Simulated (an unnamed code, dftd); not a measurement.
Species: BHCl, charge 0, doublet. BHCl (SMILES [BH]Cl, doublet).
B3LYP-D3(BJ)/def2-TZVP minimum from the unnamed code:
```xyz
3

B     -1.1616     0.4363     0.0257
Cl     0.4653    -0.1115    -0.0041
H     -2.1022    -0.2864    -0.0582
```
Charge 0, spin multiplicity 2.

Quantity: enthalpy of formation at 298 K (by atomisation, with harmonic B3LYP-D3(BJ) thermal terms and the atoms' measured values of the G2/97 table; no spin-orbit terms), in kcal/mol. UHF or UKS for unpaired electrons; spin-orbit terms are left out. Cores are frozen in correlated methods. Rows without X2C or -DK are non-relativistic. CBS(X,Y): correlation extrapolated as X^-3, Hartree-Fock from the larger set (Q,5: extrapolated as (X+1)exp(-9√X)). A bracket is a step between two methods taken in the basis named. Functionals run without relativity, which enters their misses. Double hybrids freeze cores in their MP2 part. '+ core + X2C': CCSD(T) terms for core correlation (cc-pwCVTZ, 1s frozen past Ne) and scalar relativity (cc-pVTZ-DK). For partners of very few electrons the exact lower level stands in for a higher one.

```json
[
 {"level": "CAM-B3LYP/def2-TZVPD", "program": "unnamed code", "enthalpy of formation at 298 K (kcal/mol)": "32.2", "difference against the last row": "-1.2"},
 {"level": "B2PLYP-D4/def2-TZVPD", "program": "unnamed code + dftd4", "enthalpy of formation at 298 K (kcal/mol)": "33.1", "difference against the last row": "-0.3"},
 {"level": "B2GP-PLYP-D4/def2-TZVPD", "program": "unnamed code + dftd4", "enthalpy of formation at 298 K (kcal/mol)": "33.4", "difference against the last row": "0.0"},
 {"level": "B2GP-PLYP/def2-TZVPD", "program": "unnamed code", "enthalpy of formation at 298 K (kcal/mol)": "33.7", "difference against the last row": "0.3"},
 {"level": "MP2/cc-pV(D+d)Z", "program": "unnamed code", "enthalpy of formation at 298 K (kcal/mol)": "41.7", "difference against the last row": "8.3"},
 {"level": "MP2/cc-pV(5+d)Z", "program": "unnamed code", "enthalpy of formation at 298 K (kcal/mol)": "28.1", "difference against the last row": "-5.3"},
 {"level": "CCSD/cc-pV(T+d)Z", "program": "unnamed code", "enthalpy of formation at 298 K (kcal/mol)": "43.1", "difference against the last row": "9.7"},
 {"level": "CCSD/CBS(cc-pV(T+d)Z,cc-pV(Q+d)Z)", "program": "unnamed code", "enthalpy of formation at 298 K (kcal/mol)": "38.0", "difference against the last row": "4.6"},
 {"level": "CCSD(T)/cc-pV(Q+d)Z", "program": "unnamed code", "enthalpy of formation at 298 K (kcal/mol)": "36.5", "difference against the last row": "3.1"},
 {"level": "CCSD(T)/CBS(cc-pV(T+d)Z,cc-pV(Q+d)Z)", "program": "unnamed code", "enthalpy of formation at 298 K (kcal/mol)": "34.4", "difference against the last row": "1.0"},
 {"level": "CCSD(T)/CBS(cc-pV(Q+d)Z,cc-pV(5+d)Z)", "program": "unnamed code", "enthalpy of formation at 298 K (kcal/mol)": "34.3", "difference against the last row": "0.9"},
 {"level": "CCSDT(Q)/cc-pV(D+d)Z", "program": "unnamed code", "enthalpy of formation at 298 K (kcal/mol)": "48.4", "difference against the last row": "15.0"},
 {"level": "CCSDT(Q)/cc-pV(Q+d)Z", "program": "unnamed code", "enthalpy of formation at 298 K (kcal/mol)": "36.4", "difference against the last row": "3.0"},
 {"level": "CCSD(T)/CBS(cc-pV(Q+d)Z,cc-pV(5+d)Z) + [CCSDT(Q) - CCSD(T)]/cc-pV(Q+d)Z + [CCSDTQ - CCSDT(Q)]/cc-pV(D+d)Z + core + X2C", "program": "unnamed code", "enthalpy of formation at 298 K (kcal/mol)": "33.4", "difference against the last row": "0.0"}
]
```
